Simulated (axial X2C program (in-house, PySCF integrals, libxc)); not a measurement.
# Testing model relations on DsH

A bond curve at the PBE0 level, two-component, was computed with an in-house all-electron X2C program for linear molecules (integrals from PySCF) (basis Ds dyall-cv3z [14s16p12d9f4g], H dyall-v3z [6s2p1d] (cores contracted in-house)) for the state Ω = 5/2 (⟨Sz⟩ = 0.51, ⟨Lz⟩ = 1.99 at PBE0). Its fit gives Re = 1.5531 Å, ωe = 2575.5 cm⁻¹, ωexe = 43.9 cm⁻¹ and αe = 1.817e-01 cm⁻¹; the masses are 281.0000 and 1.0078 u. Two-component means X2C with spin–orbit coupling and atomic mean-field Coulomb and Gaunt terms.

**Question.** Find the reduced mass, Be and the force constant.

**Answer.** From the PBE0 values: μ = 1.0042 u. Be = 16.8576/(μ Re²) = 6.96 cm⁻¹. k = 5.8918×10⁻⁷ μ ωe² = 3.92 mdyn/Å.

**Question.** Estimate De from a Morse curve and compare with the computed well depth of 2.813 eV to Ds + H.

**Answer.** De(Morse) = ωe²/(4ωexe) = 4.683 eV against 2.813 eV computed, a ratio of 1.66. The extrapolation overshoots: the well softens faster than a Morse curve, or the lowest atomic limit lies below the one to which the curve heads.

**Question.** The dipole moment p changes by 0.44 D/Å at Re. What harmonic infrared intensity follows?

**Answer.** I = 42.256 × (dp/dR)²/μ = 8.1 km/mol.

**Question.** Scale the constants to the deuteride (D 2.0141 u) within the Born–Oppenheimer picture.

**Answer.** ρ = √(μH/μD) = 0.7086; ωe = 1825.1, ωexe = 22, Be = 3.495 cm⁻¹; the zero-point energy falls by 370 cm⁻¹.

**Question.** A Morse curve ties αe to the other constants (Pekeris). How well does that hold?

**Answer.** αe(Morse) = 6Be²/ωe × (√(ωexe/Be) − 1) = 1.706e-01 cm⁻¹; the PBE0 curve gives 1.817e-01 cm⁻¹, a ratio of 0.94.

The state is one determinant whose occupation by symmetry is held fixed; it was picked as the lowest of a PBE0 search that is not exhaustive. De is counted from the lowest determinant-based energies of the atoms at the same level, without counterpoise correction. Density functionals use the spin component along the axis (collinear). The functionals have no current-density term, which raises determinants with orbital currents, atoms included.

Run time: a run of the calculation behind this (2 atoms in its input) took 13 s of wall time on one thread of Intel Xeon at 2.3 GHz. The host was shared with other jobs.
